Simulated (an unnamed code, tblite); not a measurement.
Spin states of [RuCp2]+ (C₁₀H₁₀Ru⁺), formally d⁵, each relaxed with r2SCAN-D4/def2-SVP in the unnamed code. Electronic energies in the gas phase.

In the def2 sets Ru takes a core potential; there is no spin–orbit coupling. The xTB rows come from tblite. HOMO above LUMO, or a gap near zero within one spin, warns that the state may not be the lowest or that an electron is smeared out.

Doublet geometry:

```xyz
21

Ru    0.000    0.000    0.000
C     0.364    2.045   -0.826
C    -0.804    2.119   -0.010
C    -1.779    1.236   -0.562
C    -1.219    0.610   -1.725
C     0.116    1.114   -1.890
H     1.291    2.595   -0.657
H    -0.925    2.730    0.885
H    -2.776    1.057   -0.155
H    -1.726   -0.093   -2.387
H     0.802    0.862   -2.700
C     0.853   -2.098    0.004
C    -0.347   -2.058    0.775
C    -0.154   -1.142    1.866
C     1.177   -0.615    1.760
C     1.791   -1.212    0.609
H     1.018   -2.691   -0.897
H    -1.257   -2.624    0.565
H    -0.872   -0.917    2.655
H     1.648    0.087    2.450
H     2.798   -1.006    0.241
```

Quartet geometry:

Cartesian coordinates in Å:
```
Ru 0.3084 0.3197 0.4778
C 0.5200 -1.9928 0.3996
C 1.6394 -1.4559 1.1262
C 2.3835 -0.6386 0.2393
C 1.7204 -0.6562 -1.0380
C 0.6289 -1.5793 -0.9607
H -0.2287 -2.6728 0.8094
H 1.8576 -1.6304 2.1815
H 3.2815 -0.0688 0.4858
H 2.0672 -0.1414 -1.9354
H -0.0508 -1.8431 -1.7710
C -1.4068 1.0466 -1.1998
C -0.6803 2.0762 -0.4914
C -1.0168 1.9726 0.9011
C -1.8043 0.7817 1.0586
C -2.0908 0.2634 -0.2606
H -1.3716 0.8797 -2.2777
H -0.1019 2.8780 -0.9538
H -0.7300 2.6703 1.6910
H -2.2404 0.4188 1.9907
H -2.6844 -0.6276 -0.4725
```

Run but left out: MP2/def2-SVP (quartet: ⟨S²⟩ 3.98, where a pure state has 3.75).

Only these spin states were relaxed. A sextet, which d5 allows, wasn't run and may lie lower.

```tsv
level	quartet − doublet (kJ/mol)	lowest of these	remarks
GFN1-xTB	207.1	doublet	–
GFN2-xTB	192.7	doublet	–
HF/def2-SVP	129.7	doublet	spin-contaminated (⟨S²⟩ 3.98) (quartet)
PBE-D4/def2-TZVP	179.8	doublet	gap within one spin near zero (doublet)
r2SCAN-D4/def2-TZVP	172.0	doublet	–
PBE0-D4/def2-TZVP	188.9	doublet	–
BHLYP-D4/def2-TZVP	180.0	doublet	–
```

```
  state  donor atoms  mean metal–ligand distance (Å)  range (Å)  Mulliken spin on the metal (PBE0)
doublet           10                           2.227  2.19–2.27                               1.12
quartet           10                           2.328  2.16–2.51                               2.31
```

⟨S²⟩ at PBE0-D4/def2-TZVP: doublet 0.76 (pure 0.75), quartet 3.78 (pure 3.75).

Change of the quartet − doublet gap on mixing in exact exchange, in kJ/mol: PBE to PBE0 (25 % exact exchange) 9.1.

The xTB methods have no spin-polarisation term.

Wall-clock times with 21 atoms in the input: MP2/def2-SVP single point in the unnamed code (2 runs), 12 s each on 4 threads; PBE-D4/def2-TZVP single point in the unnamed code (2 runs), 15 to 35 s each on 4 threads; r2SCAN-D4/def2-TZVP single point in the unnamed code (2 runs), 26 to 63 s each on 4 threads; PBE0-D4/def2-TZVP single point in the unnamed code (2 runs), 46 s to 2.1 min each on 4 threads; BHLYP-D4/def2-TZVP single point in the unnamed code (2 runs), 2.4 to 2.5 min each on 4 threads; r2SCAN-D4/def2-SVP relaxation in the unnamed code (2 runs), 2.5 to 2.9 min each on 4 threads. They ran on Intel Xeon at 2.6 GHz. Each time covers all that its run computed. The hosts were shared with other jobs. The unnamed code was a development build.
